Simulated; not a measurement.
`CCN[SiH2]Cl` + HBr → `Cl[SiH2]Br` + `CCN`  (ligand exchange at the Si–N bond)

Gas-phase electronic energies from the program, PBE0-D4/def2-TZVP geometries. CBS: MP2 limit from def2 TZ/QZ plus the TZ coupled-cluster correction, frozen cores. DFT in def2-TZVPP. B3LYP here is the variant with VWN-RPA as its local correlation; programs differ in this. HSE06 is defined as in plane-wave codes. For Br outer-core shells are correlated without core-valence functions, which leaves a few kJ/mol of doubt a bond. Scalar relativity is left out up to krypton. One conformer a species, not always the lowest.

`CCN[SiH2]Cl`:

Cartesian coordinates in Å:
```
C -1.307 -0.017 -1.178
C -0.161 0.806 -0.618
N 0.936 0.009 -0.097
Si 1.126 -0.416 1.534
Cl -0.242 -1.805 2.252
H -0.965 -0.649 -2.003
H -2.100 0.631 -1.561
H -1.731 -0.667 -0.410
H -0.525 1.442 0.195
H 0.220 1.487 -1.387
H 1.372 -0.578 -0.793
H 2.461 -1.031 1.700
H 0.915 0.787 2.368
```

HBr:

Z-matrix (Å, degrees):
```
Br
H 1 1.420
```

`Cl[SiH2]Br`:

Cartesian coordinates in Å:
```
Cl 1.188 -1.584 -0.030
Si -0.052 0.028 0.148
Br -0.350 0.991 -1.814
H 0.578 1.006 1.056
H -1.363 -0.441 0.640
```

`CCN`:

Z-matrix (Å, degrees):
```
C
C 1 1.521
H 1 1.094 2 110.9
H 1 1.094 2 111.5 3 120.1
H 1 1.094 2 110.9 3 -119.7
N 2 1.454 1 115.8 3 59.8
H 2 1.095 1 109.6 3 -178.0
H 2 1.095 1 109.6 3 -62.3
H 6 1.013 2 110.3 1 -58.7
H 6 1.013 2 110.3 1 58.7
```

(1) Is it downhill or uphill in electronic energy at CCSD(T)/CBS, and by how much? (Estimate.)

(2) What do these levels give: B97M-V, B3LYP-D4, r2SCANh-D4, PBE, r2SCANh, HSE06, HF/def2-SVP, CCSD(T)/def2-SVP, SCS-MP2/def2-TZVPP, CCSD(T)/def2-TZVPP, MP2/CBS(def2), CCSD/CBS(def2)? (An estimate is asked.)

(3) What do rigid-rotor, harmonic-oscillator terms from PBE0-D4/def2-TZVP frequencies (298.15 K, 1 bar) make of the CCSD(T)/CBS value? (Estimate.)

Largest T1 diagnostic among the species: 0.010.

Answers

(1) Computed: Downhill: ΔE = -0.25 eV.

(2) Computed: B97M-V -0.24, B3LYP-D4 -0.20, r2SCANh-D4 -0.27, PBE -0.32, r2SCANh -0.29, HSE06 -0.32, HF/def2-SVP -0.23, CCSD(T)/def2-SVP -0.15, SCS-MP2/def2-TZVPP -0.22, CCSD(T)/def2-TZVPP -0.20, MP2/CBS(def2) -0.28, CCSD/CBS(def2) -0.26 eV.

(3) Computed: ΔZPE = +0.12 eV, ΔH = -0.16 eV, ΔS = 18 J/(mol·K), ΔG = -0.22 eV.

Leaving LDA and LC-ωPBE aside and taking each functional with its dispersion term where it has one, the values, not all of them listed here, spread over 0.11 eV, from PBE-QIDH to CAM-B3LYP-D4. LDA lies +0.14 eV from PBE without D4. The D4 term adds +0.07 eV with B3LYP and +0.05 eV with PBE0; it sums over pairs of atoms, weighted by their polarisabilities, and B3LYP, whose exchange is more repulsive, gets the larger term. In def2-TZVPP, CCSD(T) changes the Hartree–Fock value by +0.09 eV (the triples alone add +0.01 eV) and MP2 changes it by +0.06 eV.

Wall times of runs on species here (2 to 13 atoms): LC-wPBE/def2-TZVPP single point, 0.55 s on 2 threads; PBE0-D4/def2-TZVPP single point (4 runs), 0.5 to 3.2 s each on 2 to 4 threads; B3LYP-D4/def2-TZVPP single point (4 runs), 0.55 to 5 s each on 2 to 4 threads; r2SCANh-D4/def2-TZVPP single point (4 runs), 0.85 to 4.8 s each on 2 to 4 threads; PBE0-D4/def2-TZVP relaxation (4 runs), 2.5 to 38 s each on 2 to 4 threads; PBE0-D4/def2-TZVP vibrational analysis (4 runs), 3.5 s to 3 min each on 2 to 4 threads. They ran on AMD EPYC 7R13 or Intel Xeon at 2.8 GHz (where recorded). Some hosts were shared with other jobs. The program was a development build.
